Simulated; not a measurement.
Species: C$_{3}$H$_{4}$Cl, net charge 0, doublet state. It need not be the lowest isomer of its formula. 
Coordinates optimised at B3LYP-D3(BJ)/def2-TZVP:
SMILES: C=[C]CCl
```xyz
8

C     -1.9715     0.0061    -0.6626
C     -0.7536    -0.0651    -1.1101
C      0.6418    -0.0785    -0.7570
Cl     0.8933     0.0583     1.0772
H     -2.8334    -0.0201    -1.3206
H     -2.1693     0.0961     0.4062
H      1.1843     0.7644    -1.1798
H      1.1319    -1.0076    -1.0404
```
Charge 0, spin multiplicity 2.

Quantity: atomisation energy (electronic, to ground-state atoms), in kcal/mol. Valence correlation only, unless marked. UHF or UKS for open shells. Spin-orbit coupling is left out. No relativistic terms. The coupled-cluster limit lacks core correlation, which all-electron functionals hold. CBS marks a two-point X^-3 extrapolation of the correlation energy; Hartree-Fock from the larger set. The bracket is a focal-point correction in the basis named.

```tsv
level	program	atomisation energy (kcal/mol)
HF/6-31G*	unnamed code	531.3
HF/aug-cc-pV(Q+d)Z	unnamed code	535.3
```

Predict the RI-MP2/CBS(aug-cc-pV(T+d)Z,aug-cc-pV(Q+d)Z)+[CCSD(T)-MP2]/aug-cc-pV(T+d)Z result.

721.4 kcal/mol, so HF/aug-cc-pV(Q+d)Z differs from it by -186.1 kcal/mol.
